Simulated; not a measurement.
The selenium ion Se17+, configuration [Ne] 3s2 3p4 3d1 (not the ground configuration). All-electron calculation, scalar-relativistic Kohn-Sham, Wu-Cohen GGA, spin-polarised, spherical densities, point nucleus; open shells are filled with parallel spins first. Program: a radial shooting solver on a logarithmic mesh with Libxc functionals.

Unscreened Slater integrals over Kohn-Sham orbitals (cm^-1). They are taken over the spin-up orbitals.

\begin{tabular}{lr}
integral & value \\ \hline
F0(3d,3d) & 435730 \\
F2(3d,3d) & 222930 \\
F4(3d,3d) & 143660 \\
F0(3d,3p) & 411400 \\
F2(3d,3p) & 200750 \\
G1(3d,3p) & 223500 \\
G3(3d,3p) & 146920 \\
F0(3d,3s) & 407470 \\
G2(3d,3s) & 169840 \\
F0(3d,2p) & 558980 \\
F2(3d,2p) & 154310 \\
G1(3d,2p) & 136420 \\
G3(3d,2p) & 78312 \\
F0(3p,3p) & 397010 \\
F2(3p,3p) & 201050 \\
F0(3p,3s) & 393220 \\
G1(3p,3s) & 258140 \\
F0(3p,2p) & 528340 \\
F2(3p,2p) & 126030 \\
G0(3p,2p) & 50379 \\
G2(3p,2p) & 54463 \\
F0(3s,3s) & 390310 \\
F0(3s,2p) & 513090 \\
G1(3s,2p) & 50053 \\
F0(2p,2p) & 1178800 \\
F2(2p,2p) & 558300 \\
\end{tabular}

Derived for the open shells (J is the average intra-shell exchange parameter used in DFT+U). 3p: J = F2/5 = 40210 cm^-1; in LS coupling 1D lies 6 F2/25 = 48250 cm^-1 above 3P. 3d: Racah B = F2/49 - 5 F4/441 = 2921 cm^-1, C = 35 F4/441 = 11400 cm^-1, C/B = 3.90, F4/F2 = 0.644, J = (F2 + F4)/14 = 26180 cm^-1.

Timing: the run behind this took 0.11 s of wall time on one thread (processor not recorded).
